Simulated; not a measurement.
Gas-phase electronic energies from the program, PBE0-D4/def2-TZVP geometries. CCSD(T)/CBS is the MP2 limit (def2-TZVPP, def2-QZVPP) plus CCSD(T) − MP2 in def2-TZVPP, frozen cores. This one scheme is used for every species. DFT in def2-TZVPP. For Ga, Se outer-core shells are correlated without core-valence functions, which leaves a few kJ/mol of doubt a bond. Scalar relativity is left out up to krypton. One conformer a species, not always the lowest.

`[Cl][Ga]([Cl])[SeH]` + `OC=S` → `OC(=S)[SeH]` + `[Cl][GaH][Cl]`  (formal exchange of groups at the Se–Ga bond)

`[Cl][Ga]([Cl])[SeH]`:

```xyz
5

Cl   -0.987   -0.987    2.229
Ga   -0.362   -0.284    0.323
Cl   -1.559   -0.789   -1.362
Se    1.550    0.976    0.132
H     1.358    1.084   -1.321
```

`OC=S`:

Z-matrix (Å, degrees):
```
C
O 1 1.332
S 1 1.605 2 123.8
H 1 1.094 2 113.9 3 180.0
H 2 0.965 1 110.0 3 -180.0
```

`OC(=S)[SeH]`:

Cartesian coordinates in Å:
```
O 0.151 -0.689 0.806
C -0.205 -0.159 -0.358
S -0.968 -0.954 -1.551
Se 0.269 1.662 -0.509
H -0.133 -1.618 0.788
H 0.886 1.758 0.824
```

`[Cl][GaH][Cl]`:

```xyz
4

Cl   -0.147    1.508   -1.358
Ga   -0.156   -0.080    0.058
Cl    1.763   -0.681    0.754
H    -1.461   -0.747    0.546
```

| level | ΔE (kcal/mol) |
| --- | --- |
| PBE-D4 | 23.1 |
| r2SCAN0-D4 | 25.5 |

Question: What does CCSD(T)/CBS give? (Estimate.)

Answer: the program gave: +26.3 kcal/mol. The listed levels differ from it by -3.2, -0.8 kcal/mol.

Largest T1 diagnostic among the species: 0.018.

From r2SCAN to r2SCAN0 (25 % exact exchange), in def2-TZVPP and without D4, ΔE moves by +1.5 kcal/mol. Leaving LDA and LC-ωPBE aside and taking each functional with its dispersion term where it has one, the values, not all of them listed here, spread over 5.0 kcal/mol, from B97M-V to BHLYP-D4. LDA lies −2.1 kcal/mol from PBE without D4.

CCSD(T)/CBS has its own doubt, a few kJ/mol and more with outer-core shells, so smaller differences from it don't rank the levels.

Wall-clock times of runs on species here (4 to 6 atoms): PBE-D4/def2-TZVPP single point (4 runs), 1.3 to 2.9 s each on 2 to 4 threads; PBE0-D4/def2-TZVPP single point (4 runs), 1.3 to 3.7 s each on 2 to 4 threads; r2SCAN0-D4/def2-TZVPP single point (4 runs), 2.1 to 8 s each on 2 to 4 threads; MP2/def2-QZVPP single point (3 runs), 13 to 21 s each on 2 to 4 threads; CCSD(T)/def2-QZVPP single point, 38 s on 2 threads; PBE0-D4/def2-TZVP vibrational analysis (4 runs), 22 s to 1.8 min each on 2 to 4 threads. They ran on various Arm Neoverse and Intel Xeon processors (where recorded). Some hosts were shared, and the program was a development build.
